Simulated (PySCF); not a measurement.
Al(F)(Cl)2(OH2) (AlCl2FH2O), SMILES O.[F][Al]([Cl])[Cl] (of its parts, which are bonded in the computed structure), neutral, multiplicity 1. The structure is a stationary point at PBE-D3(BJ)/def2-SVP. The structure was generated by enumeration; whether it is a known compound was not checked.

Computed with PySCF with PBE-D3(BJ)/def2-SVP.

Harmonic wavenumbers (cm⁻¹): 112, 126, 149, 195, 222, 268, 403, 457, 517, 604, 675, 843, 1551, 3599, 3694. Rotational constants (GHz): 2.557, 1.657, 1.364; symmetry number 1.

Work out the zero-point energy and the ideal-gas rigid-rotor harmonic-oscillator thermochemistry at 298.15 K and 1 atm.

ZPE = ½ Σ hcν = ½ × 13415 cm⁻¹ = 80.24 kJ/mol. H − E(el) = 102.57 kJ/mol. Entropy in J/(mol K): translation 169.91, rotation 118.87, vibration 75.15, total 363.93. G − E(el) = -5.94 kJ/mol. Cp = 107.41 J/(mol K). Modes under 150 cm⁻¹ make the vibrational entropy uncertain.
